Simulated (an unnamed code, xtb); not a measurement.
**Ranking isomers of C8H8O**

6 gas-phase structures of C8H8O, from a drawn sample of its isomers (lower ones may exist). Each was relaxed with GFN2-xTB; where two conformers were screened, the lower at r2SCAN-D4/def2-SVP is listed:

A. `C=COc1ccccc1`, a singlet
B. `COC1=CC=CC2=C1C2`, a singlet
C. `CC(=O)c1ccccc1`, a singlet
D. `C=C1C=C(C=O)C(=C)C1`, a singlet
E. `O[C@]12C=C[C@@H]3[C@H](C=C1)[C@@H]32`, a singlet
F. `CC1=CC(=O)C=CC=C1`, a singlet

Problem. Which do you expect lowest at r2SCAN-D4/def2-SVP, and how would the others follow?

Solution. Calculated order at r2SCAN-D4/def2-SVP: C (0.0), A (25.9), F (27.0), D (40.4), E (58.0), B (71.4) kcal/mol.

Energies above the lowest of each column, in kcal/mol; the last columns are at PBE-D3(BJ)/def2-SVP geometries and were run for some of them only (a dash: not run or not comparable):

```json
{"structure": "C", "GFN2-xTB": "0.0", "HF/STO-3G": "0.0", "r2SCAN-D4/def2-SVP": "0.0", "PBE-D3(BJ)/def2-SVP": "0.0", "CCSD(T)/def2-SVP + ΔMP2/def2-TZVPP": "0.0"}
{"structure": "A", "GFN2-xTB": "12.0", "HF/STO-3G": "22.0", "r2SCAN-D4/def2-SVP": "25.9", "PBE-D3(BJ)/def2-SVP": "24.8", "CCSD(T)/def2-SVP + ΔMP2/def2-TZVPP": "25.2"}
{"structure": "F", "GFN2-xTB": "23.8", "HF/STO-3G": "42.5", "r2SCAN-D4/def2-SVP": "27.0", "PBE-D3(BJ)/def2-SVP": "25.3", "CCSD(T)/def2-SVP + ΔMP2/def2-TZVPP": "27.3"}
{"structure": "D", "GFN2-xTB": "34.5", "HF/STO-3G": "48.7", "r2SCAN-D4/def2-SVP": "40.4", "PBE-D3(BJ)/def2-SVP": "–", "CCSD(T)/def2-SVP + ΔMP2/def2-TZVPP": "–"}
{"structure": "E", "GFN2-xTB": "26.4", "HF/STO-3G": "40.4", "r2SCAN-D4/def2-SVP": "58.0", "PBE-D3(BJ)/def2-SVP": "–", "CCSD(T)/def2-SVP + ΔMP2/def2-TZVPP": "–"}
{"structure": "B", "GFN2-xTB": "48.0", "HF/STO-3G": "65.8", "r2SCAN-D4/def2-SVP": "71.4", "PBE-D3(BJ)/def2-SVP": "–", "CCSD(T)/def2-SVP + ΔMP2/def2-TZVPP": "–"}
```

Every level run on C puts it lowest or level with the lowest. Flexible structures stand in one conformer each, not always the lowest. Frequencies (GFN2-xTB) were run for A, C, F alone. ΔMP2 is the change of the MP2 energy from the smaller to the larger basis.

Over these structures GFN2-xTB departs from r2SCAN-D4/def2-SVP by 10.0 kcal/mol on average once a common shift is removed. The r2SCAN-D4/def2-SVP energy: about 1.9 s on a shared host (unnamed code, xtb 6.7.1).

Hardware used for the timed runs behind this: 4 threads of Intel Xeon Platinum 8488C (Sapphire Rapids). The machines were shared with other jobs. The unnamed code was a development build.
